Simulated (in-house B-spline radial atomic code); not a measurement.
## Cf IV (Cf3+): [Xe] 4f14 5d10 5f10 6s2 (6p1/2)1 (6p3/2)4 (with a hole in an inner shell)

All numbers are computed (Dirac-Hartree-Fock, average of the jj configuration; Fermi nucleus of rms radius 5.84348 fm) with an all-electron radial atomic-structure program (B-spline basis), not measured.

Z_r = [3n² - l(l+1)]/(2<r>); Z_e = n√(-2ε); the last column is Slater's effective charge. Values are occupation-weighted means over j. An effective charge above Z reflects the relativistic contraction of the inner shells.

```csv
shell,electrons,ε (eV),<r> (bohr),Z_r,Z_e,Slater
1s,2,-136000,0.0124,120.96,99.98,97.70
2s,2,-26254,0.05115,117.31,87.86,93.85
2p,6,-21836,0.04843,103.25,80.12,93.85
3s,2,-6870.6,0.1335,101.13,67.42,86.75
3p,6,-5627.1,0.1382,90.48,61.01,86.75
3d,10,-4426.9,0.1279,82.07,54.11,76.85
4s,2,-1881.8,0.2885,83.18,47.04,70.25
4p,6,-1464.6,0.3105,74.07,41.50,70.25
4d,10,-1013.1,0.3238,64.85,34.52,58.85
4f,14,-581.31,0.3156,57.04,26.15,47.45
5s,2,-466.06,0.5944,63.09,29.26,40.35
5p,6,-329.31,0.6658,54.82,24.60,40.35
5d,10,-173.63,0.7784,44.32,17.86,26.85
6s,2,-93.499,1.316,41.03,15.73,12.10
6p,5,-56.552,1.63,32.52,12.23,12.10
5f,10,-38.754,1.128,27.93,8.44,16.85
```

The least bound orbital is 5f7/2 at -38.16 eV, while the most diffuse is 6p3/2 (<r> = 1.677 bohr against 1.143 bohr): energy order and size order differ.

For the 1s electron the small component carries 14.8 % of the norm, the zero-frequency Breit interaction raises the level by 639.2 eV, self-energy by 455.3 eV, and vacuum polarisation lowers it by 125.2 eV.

Time and hardware: the calculation behind this took 1.9 s of wall time on one thread (processor not recorded).
